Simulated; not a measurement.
`F[SiH](F)[SiH2]Cl` → `F[Si]F` + `[SiH3]Cl` at 298.15 K and 1 bar (silylene formation by 1,1-elimination).

Isolated molecules relaxed with PBE0-D4/def2-TZVP; ΔE leaves out vibrations. CCSD(T)/CBS is the MP2 limit (def2-TZVPP, def2-QZVPP) plus CCSD(T) − MP2 in def2-TZVPP, frozen cores. This one scheme is used for every species. Each species was taken in one conformer, which may not be the lowest.

```
            species  CCSD(T)/CBS energy (Eh)  H − E (kJ/mol)  S (J/(mol·K))
`F[SiH](F)[SiH2]Cl`              -1239.50061           110.4          367.2
           `F[Si]F`               -488.75686            23.6          256.9
         `[SiH3]Cl`               -750.69636            80.1          250.8
```

H − E and S are ideal-gas, rigid-rotor, harmonic terms from PBE0-D4/def2-TZVP, for one conformer and one mirror image of each species. 1 Eh = 2625.50 kJ/mol, R = 8.31446 J/(mol·K).

Problem. By hand: ΔE, ΔH, ΔS and ΔG.

Solution. ΔE = (-488.75686) + (-750.69636) − (-1239.50061) = 0.04739 Eh = 124.4 kJ/mol. Δ(H − E) = 23.6 + 80.1 − 110.4 = -6.7, so ΔH = 117.7 kJ/mol. ΔS = 256.9 + 250.8 − 367.2 = 140.5 J/(mol·K). ΔG = 117.7 − 298.15 × (140.5)/1000 = 75.8 kJ/mol.

Problem. By hand: the equilibrium constant, and the temperature at which ΔG would vanish if ΔH and ΔS stayed fixed.

Solution. log₁₀ K = −ΔG/(RT ln 10) = -13.3. ΔG = 0 at ΔH/ΔS = 838 K.

The number of gas molecules changes by +1, which sets the sign of ΔS. A doubt of 5 kJ/mol in ΔE shifts log₁₀ K by 0.9 here. Other conformers and mirror images would add mixing entropy, several J/(mol·K) or more a flexible species. Modes under 60 cm⁻¹, often nearly free rotors, make the harmonic entropy too high. These are equilibria of isolated gas molecules and say nothing of rates. Largest T1 diagnostic: 0.015 (customary marks: 0.02 for closed shells, 0.045 for open ones).

Wall-clock times of runs on species here (3 to 8 atoms): PBE0-D4/def2-TZVPP single point (3 runs), 0.65 to 2.8 s each on 2 to 4 threads; CCSD(T)/def2-TZVPP single point (3 runs), 1.9 to 98 s each on 2 to 4 threads; PBE0-D4/def2-TZVP relaxation (3 runs), 4.4 to 20 s each on 2 to 4 threads; PBE0-D4/def2-TZVP vibrational analysis (3 runs), 4.3 to 93 s each on 2 to 4 threads; MP2/def2-QZVPP single point, 14 s on 4 threads; CCSD(T)/def2-QZVPP single point (2 runs), 9 to 24 s each on 2 threads. The processor was Arm Neoverse V1 (where recorded). Some hosts were shared, and the program was a development build.
